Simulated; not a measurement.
Cu(CO)(OH) (CHCuO₂). Charge 0, multiplicity 1. Geometry PBE0-D4/def2-TZVP, basis def2-TZVP.

| run | HOMO (eV) | LUMO (eV) |
| --- | --- | --- |
| A | -8.38 | -1.16 |
| B | -5.75 | -2.97 |
| C | -10.58 | 1.59 |
| D | -9.47 | 0.14 |
| E | -7.09 | -2.16 |
| F | -9.84 | 0.23 |

LC-ωPBE has ω = 0.4 bohr⁻¹.

Problem. The runs used BHLYP, BLYP, HF, LC-ωPBE, PBE0, ωB97X-V. Estimate which is which.

Solution. A BHLYP (50 % exact exchange); B BLYP (0 % exact exchange); C HF (100 % exact exchange); D ωB97X-V (range-separated); E PBE0 (25 % exact exchange); F LC-ωPBE (range-separated). Exact exchange lowers occupied and raises empty levels; among semilocal functionals meta-GGAs tend to open the gap a little, and such runs are hard to tell apart. The gap grows from 2.78 eV (BLYP) to 12.18 eV (HF).

Time and hardware: 6 timed runs behind this (inputs of 5 atoms) took 1.7 to 6 s of wall time each (median 2.4 s), on 4 threads of Intel Xeon at 2.5 GHz. The hosts were shared, so the times are rough. The program was a development build.
